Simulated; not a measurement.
Consider the ligand exchange at a Ge–O bond: `OB(O)[O][GeH3]` + `CC#CO` → `CC#C[O][GeH3]` + `OB(O)O`.

Gas-phase electronic energies from the program, PBE0-D4/def2-TZVP geometries. CCSD(T)/CBS adds triple-zeta CCSD(T) − MP2 to the extrapolated MP2 energy (def2 sets, frozen cores). This one scheme is used for every species. Functionals use def2-TZVPP. For Ge outer-core shells are correlated without core-valence functions, which leaves a few kJ/mol of doubt a bond. Scalar relativity is left out up to krypton. One conformer a species, not always the lowest.

`OB(O)[O][GeH3]`:

Z-matrix (Å, degrees):
```
Ge
O 1 1.793
H 1 1.534 2 108.9
H 1 1.534 2 108.9 3 122.1
H 1 1.533 2 103.8 3 -118.9
B 2 1.358 1 123.6 3 -61.0
O 6 1.370 2 121.1 1 -180.0
O 6 1.370 2 119.9 1 0.0
H 7 0.959 6 111.6 2 -0.0
H 8 0.959 6 112.5 2 -180.0
```

`CC#CO`:

Cartesian coordinates in Å:
```
C 0.450 0.907 0.975
C 0.033 -0.096 0.010
C -0.310 -0.922 -0.788
O -0.636 -1.881 -1.617
H 0.582 1.882 0.499
H -0.283 1.022 1.778
H 1.404 0.632 1.431
H -1.241 -1.544 -2.287
```

`CC#C[O][GeH3]`:

```xyz
11

C    -1.457   -0.930   -1.836
C    -0.535   -0.139   -1.039
C     0.231    0.529   -0.397
O     1.058    1.261    0.280
Ge    1.394    0.759    1.994
H    -1.014   -1.207   -2.797
H    -1.730   -1.856   -1.322
H    -2.381   -0.382   -2.042
H     1.988   -0.652    1.943
H     2.388    1.819    2.471
H     0.058    0.798    2.745
```

`OB(O)O`:

Cartesian coordinates in Å:
```
O 0.301 -0.212 1.315
B 0.000 0.000 0.000
O -0.812 1.039 -0.356
O 0.511 -0.827 -0.960
H -0.116 0.432 1.891
H -0.949 1.085 -1.304
H 1.064 -1.516 -0.587
```

Q: Is it downhill or uphill in electronic energy at CCSD(T)/CBS, and by how much? (Estimate.)

A: Computed: Downhill: ΔE = -8.3 kJ/mol.

Q: What do these levels give: PBE0-D4, ωB97X-V, ωB97M-V, B2PLYP, PBE0, HF/def2-TZVPP, HF/def2-QZVPP, MP2/def2-QZVPP, SCS-MP2/def2-QZVPP, HF/CBS(def2), MP2/CBS(def2), CCSD/CBS(def2)? (Best estimate.)

A: the program gave: PBE0-D4 -9.8, ωB97X-V -7.5, ωB97M-V -7.5, B2PLYP -10.6, PBE0 -10.2, HF/def2-TZVPP -7.7, HF/def2-QZVPP -7.8, MP2/def2-QZVPP -11.1, SCS-MP2/def2-QZVPP -9.8, HF/CBS(def2) -7.8, MP2/CBS(def2) -11.2, CCSD/CBS(def2) -7.7 kJ/mol.

Largest T1 diagnostic among the species: 0.012.

Wall times of runs on species here (7 to 11 atoms): PBE0-D4/def2-TZVPP single point (4 runs), 1.1 to 3.3 s each; wB97X-V/def2-TZVPP single point (4 runs), 2.8 to 8.5 s each; wB97M-V/def2-TZVPP single point (4 runs), 3.9 to 13 s each; MP2/def2-QZVPP single point (3 runs), 8 to 28 s each; PBE0-D4/def2-TZVP relaxation (4 runs), 8.5 to 26 s each; PBE0-D4/def2-TZVP vibrational analysis (2 runs), 55 to 58 s each. They ran on 2 to 4 threads of various AMD EPYC, Arm Neoverse and Intel Xeon processors (where recorded). Some hosts were shared with other jobs. The program was a development build.
